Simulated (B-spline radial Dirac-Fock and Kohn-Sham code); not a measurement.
# M4 emission of Bk

System: atomic berkelium, configuration [Rn] 5f7 6d2 7s2 (an excited configuration).

Model: independent-particle rates on relativistic LDA orbitals of the hole state (multipoles up to L = 3, Coulomb Auger matrix elements, transition energies from Dirac-Fock). Program: a radial atomic solver.

```csv
line,multipole,energy (eV),width (meV),share (%)
Mζ2 (M4-N2),E1,2786.9,10.1,3.93
M4-N3,E1,3100.7,0.824,0.320
Mβ (M4-N6),E1,3842.6,231,89.4
M4-O2,E1,4027.8,2.45,0.952
M4-O3,E1,4105.7,0.202,0.0782
M4-P2,E1,4327.5,0.448,0.174
M4-O6,E1,4355.7,13.1,5.07
```

The listed lines hold 100.0 % of the radiative rate. The radiative width is 0.258 eV in the length form and 0.260 eV in the velocity form; the two differ because the transition energies are not eigenvalue differences of the potential that gave the orbitals.

Values without a named source are computed, but for edge energies of neutral atoms, which are taken from tables.
